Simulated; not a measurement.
`N[SiH2]CS[SiH3]` → `CS[SiH](N)[SiH3]`  (isomerisation)

Program: an electronic-structure code. Geometries: PBE0-D4/def2-TZVP. ΔE: electronic, gas phase. CCSD(T)/CBS adds triple-zeta CCSD(T) − MP2 to the extrapolated MP2 energy (def2 sets, frozen cores). DFT in def2-TZVPP. Each species was taken in one conformer, which may not be the lowest.

```csv
level,ΔE (kcal/mol)
PBE-D4,-5.9
ωB97X-V,-2.9
PBE0,-4.6
MP2/CBS(def2),-0.9
```

What does CCSD(T)/CBS give? (Best estimate.)

Computed: -2.3 kcal/mol. The listed levels differ from it by -3.6, -0.6, -2.3, 1.4 kcal/mol.

Largest T1 diagnostic among the species: 0.012.

From PBE to PBE0 (25 % exact exchange), in def2-TZVPP and without D4, ΔE moves by +1.0 kcal/mol.

CCSD(T)/CBS has its own doubt, a few kJ/mol and more with outer-core shells, so smaller differences from it don't rank the levels.

Wall-clock times of runs on species here: PBE0-D4/def2-TZVP relaxation (2 runs), 23 to 25 s each. They ran on one NVIDIA H100 GPU, with 2 threads of AMD EPYC 7R13. Shared hosts and GPUs; development build.
